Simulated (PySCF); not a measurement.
fluoronium with 1 HF (F₂H₃), SMILES F.[FH2+] (of its parts, which are bonded in the computed structure), charge +1, multiplicity 1.

The structure is a stationary point at ωB97X-D3(BJ)/def2-TZVP.

Two levels are set side by side: TDA-PBE/def2-TZVPD (PySCF) and ADC(2)/aug-cc-pVDZ (PySCF). Vertical, same geometry; the bases differ. Differences are taken from unrounded values.

```csv
quantity,ADC(2),TDA-PBE,TDA-PBE minus ADC(2)
lowest singlet excitation (eV),12.49,11.23,-1.26
```

Functionals without exact exchange tend to place singlet excitations lower, as here. Differences between two approximate levels are no errors against the true value.

Rough cost on one machine, each run with all the roots and properties that it gave: ADC(2) against TDA-PBE about 2 times.
